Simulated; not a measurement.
Series N+XY, Y = methyl, computed as singlets and as triplets. All species are isolated molecules in the gas phase. One relaxed conformer stands for each flexible species; it need not be the lowest. Strings in code marks are SMILES.

Quantity: adiabatic spin-state energy, in kcal/mol. The DFT solution of `C[N+]C#N` and `C#C[N+]C` is unstable or spin-contaminated; the geometry comes from it.

Level 1: BLYP/cc-pVTZ // B3LYP-D3(BJ)/def2-TZVP
Level 2: HSE06/cc-pVTZ // B3LYP-D3(BJ)/def2-TZVP
Level 3: LC-ωPBE/cc-pVTZ // B3LYP-D3(BJ)/def2-TZVP
Level 4: r2SCAN/cc-pVTZ // B3LYP-D3(BJ)/def2-TZVP

```
species                                          level 2  level 3  level 4
-----------------------------------------------  -------  -------  -------
`C[N+]C=O`: multiplicity 3 minus multiplicity 1    -6.55    -7.86    -6.61
`C[N+]C`: multiplicity 3 minus multiplicity 1      -4.91    -7.48    -6.29
`C[N+]C#N`: multiplicity 3 minus multiplicity 1    -22.9    -28.1    -22.5
`C#C[N+]C`: multiplicity 3 minus multiplicity 1    -21.8    -27.7    -22.7
`C[N+]S`: multiplicity 3 minus multiplicity 1       20.0     18.6     18.7
`C=C[N+]C`: multiplicity 3 minus multiplicity 1     2.70    -1.61    -0.09
```

Q: What does level 1 give for each?

A: 
- `C[N+]C=O`: multiplicity 3 minus multiplicity 1: -1.53
- `C[N+]C`: multiplicity 3 minus multiplicity 1: 0.54
- `C[N+]C#N`: multiplicity 3 minus multiplicity 1: -14.8
- `C#C[N+]C`: multiplicity 3 minus multiplicity 1: -14.1
- `C[N+]S`: multiplicity 3 minus multiplicity 1: 23.3
- `C=C[N+]C`: multiplicity 3 minus multiplicity 1: 7.85
